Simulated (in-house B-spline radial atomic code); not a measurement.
Orbital energies and mean radii along the 39-electron series, configuration [Kr] 4d3. The effective charge is n√(-2ε), a non-relativistic measure. Computed with a radial B-spline atomic code at the basis-set limit: Dirac-Hartree-Fock, average of the configuration, finite nuclei.

```json
{"ion": "Hf33+", "Z": "72", "energy of 3p3/2 (Eh)": "-126.52", "mean radius of 3p3/2 (bohr)": "0.20936", "energy of 4p1/2 (Eh)": "-58.732", "mean radius of 4p1/2 (bohr)": "0.42711", "effective charge of 3p3/2": "47.722"}
{"ion": "Ta34+", "Z": "73", "energy of 3p3/2 (Eh)": "-132.02", "mean radius of 3p3/2 (bohr)": "0.20571", "energy of 4p1/2 (Eh)": "-61.75", "mean radius of 4p1/2 (bohr)": "0.41781", "effective charge of 3p3/2": "48.747"}
{"ion": "W35+", "Z": "74", "energy of 3p3/2 (Eh)": "-137.63", "mean radius of 3p3/2 (bohr)": "0.20218", "energy of 4p1/2 (Eh)": "-64.848", "mean radius of 4p1/2 (bohr)": "0.40886", "effective charge of 3p3/2": "49.774"}
{"ion": "Re36+", "Z": "75", "energy of 3p3/2 (Eh)": "-143.37", "mean radius of 3p3/2 (bohr)": "0.19876", "energy of 4p1/2 (Eh)": "-68.028", "mean radius of 4p1/2 (bohr)": "0.40025", "effective charge of 3p3/2": "50.8"}
{"ion": "Os37+", "Z": "76", "energy of 3p3/2 (Eh)": "-149.23", "mean radius of 3p3/2 (bohr)": "0.19545", "energy of 4p1/2 (Eh)": "-71.291", "mean radius of 4p1/2 (bohr)": "0.39194", "effective charge of 3p3/2": "51.827"}
{"ion": "Ir38+", "Z": "77", "energy of 3p3/2 (Eh)": "-155.2", "mean radius of 3p3/2 (bohr)": "0.19224", "energy of 4p1/2 (Eh)": "-74.636", "mean radius of 4p1/2 (bohr)": "0.38393", "effective charge of 3p3/2": "52.855"}
{"ion": "Pt39+", "Z": "78", "energy of 3p3/2 (Eh)": "-161.3", "mean radius of 3p3/2 (bohr)": "0.18912", "energy of 4p1/2 (Eh)": "-78.066", "mean radius of 4p1/2 (bohr)": "0.37619", "effective charge of 3p3/2": "53.883"}
{"ion": "Au40+", "Z": "79", "energy of 3p3/2 (Eh)": "?", "mean radius of 3p3/2 (bohr)": "?", "energy of 4p1/2 (Eh)": "?", "mean radius of 4p1/2 (bohr)": "?", "effective charge of 3p3/2": "?"}
{"ion": "Hg41+", "Z": "80", "energy of 3p3/2 (Eh)": "-173.86", "mean radius of 3p3/2 (bohr)": "0.18317", "energy of 4p1/2 (Eh)": "-85.181", "mean radius of 4p1/2 (bohr)": "0.36149", "effective charge of 3p3/2": "55.941"}
{"ion": "Tl42+", "Z": "81", "energy of 3p3/2 (Eh)": "-180.32", "mean radius of 3p3/2 (bohr)": "0.18032", "energy of 4p1/2 (Eh)": "-88.869", "mean radius of 4p1/2 (bohr)": "0.35449", "effective charge of 3p3/2": "56.971"}
{"ion": "Pb43+", "Z": "82", "energy of 3p3/2 (Eh)": "-186.9", "mean radius of 3p3/2 (bohr)": "0.17755", "energy of 4p1/2 (Eh)": "-92.646", "mean radius of 4p1/2 (bohr)": "0.34772", "effective charge of 3p3/2": "58.002"}
{"ion": "Bi44+", "Z": "83", "energy of 3p3/2 (Eh)": "?", "mean radius of 3p3/2 (bohr)": "?", "energy of 4p1/2 (Eh)": "?", "mean radius of 4p1/2 (bohr)": "?", "effective charge of 3p3/2": "?"}
{"ion": "Po45+", "Z": "84", "energy of 3p3/2 (Eh)": "-200.44", "mean radius of 3p3/2 (bohr)": "0.17223", "energy of 4p1/2 (Eh)": "-100.47", "mean radius of 4p1/2 (bohr)": "0.33479", "effective charge of 3p3/2": "60.065"}
{"ion": "At46+", "Z": "85", "energy of 3p3/2 (Eh)": "-207.39", "mean radius of 3p3/2 (bohr)": "0.16969", "energy of 4p1/2 (Eh)": "-104.52", "mean radius of 4p1/2 (bohr)": "0.32861", "effective charge of 3p3/2": "61.098"}
{"ion": "Rn47+", "Z": "86", "energy of 3p3/2 (Eh)": "-214.46", "mean radius of 3p3/2 (bohr)": "0.16721", "energy of 4p1/2 (Eh)": "-108.66", "mean radius of 4p1/2 (bohr)": "0.32261", "effective charge of 3p3/2": "62.131"}
{"ion": "Fr48+", "Z": "87", "energy of 3p3/2 (Eh)": "?", "mean radius of 3p3/2 (bohr)": "?", "energy of 4p1/2 (Eh)": "?", "mean radius of 4p1/2 (bohr)": "?", "effective charge of 3p3/2": "?"}
{"ion": "Ra49+", "Z": "88", "energy of 3p3/2 (Eh)": "-228.98", "mean radius of 3p3/2 (bohr)": "0.16244", "energy of 4p1/2 (Eh)": "-117.22", "mean radius of 4p1/2 (bohr)": "0.31111", "effective charge of 3p3/2": "64.2"}
{"ion": "Ac50+", "Z": "89", "energy of 3p3/2 (Eh)": "-236.43", "mean radius of 3p3/2 (bohr)": "0.16015", "energy of 4p1/2 (Eh)": "-121.65", "mean radius of 4p1/2 (bohr)": "0.3056", "effective charge of 3p3/2": "65.235"}
{"ion": "Th51+", "Z": "90", "energy of 3p3/2 (Eh)": "-244", "mean radius of 3p3/2 (bohr)": "0.15792", "energy of 4p1/2 (Eh)": "-126.18", "mean radius of 4p1/2 (bohr)": "0.30023", "effective charge of 3p3/2": "66.272"}
{"ion": "Pa52+", "Z": "91", "energy of 3p3/2 (Eh)": "-251.69", "mean radius of 3p3/2 (bohr)": "0.15574", "energy of 4p1/2 (Eh)": "-130.81", "mean radius of 4p1/2 (bohr)": "0.29501", "effective charge of 3p3/2": "67.309"}
{"ion": "U53+", "Z": "92", "energy of 3p3/2 (Eh)": "-259.51", "mean radius of 3p3/2 (bohr)": "0.15361", "energy of 4p1/2 (Eh)": "-135.54", "mean radius of 4p1/2 (bohr)": "0.28992", "effective charge of 3p3/2": "68.346"}
```

(1) Fill in the row of Au40+.

(2) Fill in the row of Bi44+.

(3) Fill in the row of Fr48+.

(4) How does the screening of 3p3/2 change?

Results:

(1) energy of 3p3/2 (Eh): -167.52; mean radius of 3p3/2 (bohr): 0.1861; energy of 4p1/2 (Eh): -81.581; mean radius of 4p1/2 (bohr): 0.36872; effective charge of 3p3/2: 54.912.

(2) energy of 3p3/2 (Eh): -193.61; mean radius of 3p3/2 (bohr): 0.17485; energy of 4p1/2 (Eh): -96.511; mean radius of 4p1/2 (bohr): 0.34115; effective charge of 3p3/2: 59.033.

(3) energy of 3p3/2 (Eh): -221.66; mean radius of 3p3/2 (bohr): 0.16479; energy of 4p1/2 (Eh): -112.89; mean radius of 4p1/2 (bohr): 0.31678; effective charge of 3p3/2: 63.165.

(4) Z less the effective charge goes from 24.28 at Z = 72 to 23.65 at Z = 92; as the effective charge is taken from the energy by the non-relativistic formula, relativistic binding enters this too.

Time and hardware: 21 timed runs behind this needed 0.45 to 1.2 s of wall time each (median 0.7 s), on one thread (processor not recorded).
